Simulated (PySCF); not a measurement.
CH7Cl2NSi2, SMILES N(C[SiH3])[SiH](Cl)Cl. Atoms are numbered in the order given.

```xyz
13

Si    -3.4450    -0.1187    -0.1234
C     -1.7571     0.2628     0.6652
N     -0.6637    -0.2892    -0.1352
Si     0.8927     0.4172    -0.2133
Cl     1.8804     0.4236     1.6198
Cl     1.9949    -0.7090    -1.5487
H     -4.5497     0.3254     0.7765
H     -3.5480    -1.5935    -0.3356
H     -3.5612     0.5678    -1.4406
H     -1.7338    -0.0811     1.7184
H     -1.6532     1.3614     0.7092
H     -0.7321    -1.2865    -0.3209
H      0.8181     1.8268    -0.6469
```

The structure is a stationary point at B3LYP-D3(BJ)/def2-SVP. This is a generated structure with no PubChem entry under its InChIKey; it may be hypothetical. One conformer was computed; it need not be the lowest.

These are PBE/def2-TZVP in PySCF values and carry that method's errors.

Atomic charges (e):

```json
[
 {"atom": "Si1", "IAO": "0.56", "Mulliken": "0.14", "Löwdin": "0.24", "meta-Löwdin": "0.43"},
 {"atom": "C2", "IAO": "-0.42", "Mulliken": "-0.24", "Löwdin": "-0.46", "meta-Löwdin": "-0.33"},
 {"atom": "N3", "IAO": "-0.66", "Mulliken": "-0.34", "Löwdin": "-0.09", "meta-Löwdin": "-0.55"},
 {"atom": "Si4", "IAO": "1.01", "Mulliken": "0.47", "Löwdin": "-0.47", "meta-Löwdin": "0.87"},
 {"atom": "Cl5", "IAO": "-0.32", "Mulliken": "-0.22", "Löwdin": "0.21", "meta-Löwdin": "-0.30"},
 {"atom": "Cl6", "IAO": "-0.29", "Mulliken": "-0.21", "Löwdin": "0.24", "meta-Löwdin": "-0.27"},
 {"atom": "H7", "IAO": "-0.11", "Mulliken": "-0.02", "Löwdin": "-0.03", "meta-Löwdin": "-0.08"},
 {"atom": "H8", "IAO": "-0.11", "Mulliken": "-0.02", "Löwdin": "-0.03", "meta-Löwdin": "-0.08"},
 {"atom": "H9", "IAO": "-0.10", "Mulliken": "-0.02", "Löwdin": "-0.03", "meta-Löwdin": "-0.07"},
 {"atom": "H10", "IAO": "0.14", "Mulliken": "0.13", "Löwdin": "0.13", "meta-Löwdin": "0.12"},
 {"atom": "H11", "IAO": "0.16", "Mulliken": "0.12", "Löwdin": "0.14", "meta-Löwdin": "0.13"},
 {"atom": "H12", "IAO": "0.27", "Mulliken": "0.22", "Löwdin": "0.18", "meta-Löwdin": "0.24"},
 {"atom": "H13", "IAO": "-0.13", "Mulliken": "-0.01", "Löwdin": "-0.03", "meta-Löwdin": "-0.09"}
]
```

Computed Mayer and Wiberg (Löwdin basis) orders of the bonds:
```tsv
bond	Mayer	Wiberg
Si1–C2	1.00	1.18
C2–N3	0.96	1.36
N3–Si4	1.24	1.48
Si4–Cl5	1.16	1.82
Si4–Cl6	1.18	1.83
Si1–H7	0.94	0.95
Si1–H8	0.95	0.95
Si1–H9	0.95	0.96
C2–H10	0.93	0.87
C2–H11	0.93	0.85
N3–H12	0.90	0.88
Si4–H13	0.91	0.91
```
